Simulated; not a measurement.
Isolated molecules relaxed with PBE0-D4/def2-TZVP; ΔE leaves out vibrations. CCSD(T)/CBS adds triple-zeta CCSD(T) − MP2 to the extrapolated MP2 energy (def2 sets, frozen cores). For Ge outer-core shells are correlated without core-valence functions, which leaves a few kJ/mol of doubt a bond. Scalar relativity is left out up to krypton. Each species was taken in one conformer, which may not be the lowest.

Consider the cleavage of the Si–Ge bond: `F[SiH](Cl)[GeH2][Cl]` + `C[SiH](S)Cl` → `C[Si@@H](Cl)S[Si@@H](F)Cl` + `[Cl][GeH3]`.

`F[SiH](Cl)[GeH2][Cl]`:

Z-matrix (Å, degrees):
```
Si
Cl 1 2.037
Ge 1 2.387 2 108.8
F 1 1.592 2 108.8 3 -118.5
H 1 1.481 2 108.3 3 124.6
Cl 3 2.157 1 106.2 2 -53.6
H 3 1.536 1 112.1 2 63.1
H 3 1.536 1 113.3 2 -170.9
```

`C[SiH](S)Cl`:

Z-matrix (Å, degrees):
```
C
Si 1 1.855
H 1 1.092 2 110.1
H 1 1.092 2 110.6 3 -120.1
H 1 1.092 2 110.2 3 120.3
S 2 2.127 1 112.6 3 58.6
Cl 2 2.062 1 107.8 3 -178.0
H 2 1.480 1 113.1 3 -59.4
H 6 1.344 2 94.4 1 51.7
```

`C[Si@@H](Cl)S[Si@@H](F)Cl`:

Z-matrix (Å, degrees):
```
C
Si 1 1.849
H 1 1.093 2 109.8
H 1 1.093 2 110.0 3 -119.8
H 1 1.091 2 110.6 3 119.9
Cl 2 2.059 1 109.0 3 179.7
S 2 2.146 1 112.6 3 -57.8
H 2 1.480 1 113.0 3 59.7
Si 7 2.110 2 100.3 1 -76.0
F 9 1.592 7 110.5 2 47.7
Cl 9 2.033 7 107.0 2 165.6
H 9 1.470 7 114.1 2 -73.7
```

`[Cl][GeH3]`:

Cartesian coordinates in Å:
```
Cl -1.100 1.310 1.026
Ge 0.089 -0.105 -0.083
H 1.205 -0.585 0.851
H 0.648 0.634 -1.302
H -0.841 -1.252 -0.492
```

```json
{"level": "CCSD/def2-TZVPP", "ΔE (kcal/mol)": "-15.5"}
{"level": "MP2/CBS(def2)", "ΔE (kcal/mol)": "-18.4"}
```

(1) What does CCSD(T)/CBS give? (Best estimate.)

Largest T1 diagnostic among the species: 0.011.

Answers

(1) The program gave: -16.3 kcal/mol. The listed levels differ from it by 0.8, -2.1 kcal/mol.

The D4 term adds −2.1 kcal/mol with B3LYP and −1.2 kcal/mol with PBE0; it sums over pairs of atoms, weighted by their polarisabilities, and B3LYP, whose exchange is more repulsive, gets the larger term. From PBE to PBE0 (25 % exact exchange), in def2-TZVPP and without D4, ΔE moves by −1.2 kcal/mol.

B3LYP here is the variant with VWN-RPA as its local correlation; programs differ in this.

CCSD(T)/CBS has its own doubt, a few kJ/mol and more with outer-core shells, so smaller differences from it don't rank the levels.

Wall-clock times of runs on species here (5 to 12 atoms): PBE0-D4/def2-TZVPP single point (4 runs), 1.1 to 7 s each on 2 to 4 threads, plus one NVIDIA H100 GPU for one of the runs; PBE0-D4/def2-TZVP relaxation (4 runs), 4.6 to 85 s each on 2 to 4 threads, plus one NVIDIA H100 GPU for one of the runs; CCSD(T)/def2-TZVPP single point (4 runs), 4.3 s to 6.1 min each on 2 to 4 threads, plus one NVIDIA H100 GPU for one of the runs; PBE0-D4/def2-TZVP vibrational analysis (3 runs), 14 s to 4.3 min each on 2 to 4 threads. The processor was AMD EPYC 7R13 (where recorded). Some hosts and some GPUs were shared, and the program was a development build.
